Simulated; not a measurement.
Excited configurations of Db8+: one electron is placed in a higher orbital outside [Rn] 5f10. The ground configuration is [Rn] 5f11. All-electron calculation, scalar-relativistic Kohn-Sham, r2SCAN, spin-polarised, spherical densities, finite nucleus; open shells are filled with parallel spins first (spin-orbit coupling, left out, can overturn this in heavy ions); meta-GGA in the generalised Kohn-Sham scheme; Fermi nuclear charge, rms radius 5.96 fm (estimated from 0.836 A^(1/3) + 0.57 fm). Program: a radial shooting solver on a logarithmic mesh with Libxc functionals. Excitation = E - E(ground); binding = E(ion) - E, where the ion is the core of charge +9; n* = 9/sqrt(2 binding) in atomic units. These energies are relativistic, and a one-electron ion of charge +9 with no core already has n* below n in this formula (scalar-relativistic equation, point nucleus: 6d 5.999, 6f 6.000, 7s 6.998, 7p 6.999, 7d 6.999, 7f 7.000). The quantum defect is therefore taken as that value minus n*, so that it holds no relativistic shift of the bare ion.

outer orbital  excitation (eV)  binding (eV)     n*  quantum defect  eigenvalue (eV)  <r> (bohr)
6d                      46.591        105.07  3.239           2.761          -98.423       1.560
6f                      87.220        64.442  4.135           1.864          -60.054       2.228
7s                      58.642        93.020  3.442           3.556          -88.816       2.051
7p                      76.247        75.415  3.823           3.176          -71.905       2.425
7d                      93.638        58.024  4.358           2.641          -55.053       2.951
7f                      110.27        41.395  5.160           1.840          -39.020       3.836

The Delta-SCF ionisation energy is 151.66 eV (NIST Atomic Spectra Database: 145 eV, theoretical). Self-interaction in the functional shifts the binding energies and quantum defects, so they are the method's values and not measured ones. Open shells are spherical and high-spin; term and fine-structure splittings are not resolved. Spin-orbit splitting is averaged out at the scalar-relativistic level.

Run times: 8 timed runs behind this needed 0.32 to 0.41 s of wall time each (median 0.33 s), on one thread (processor not recorded).
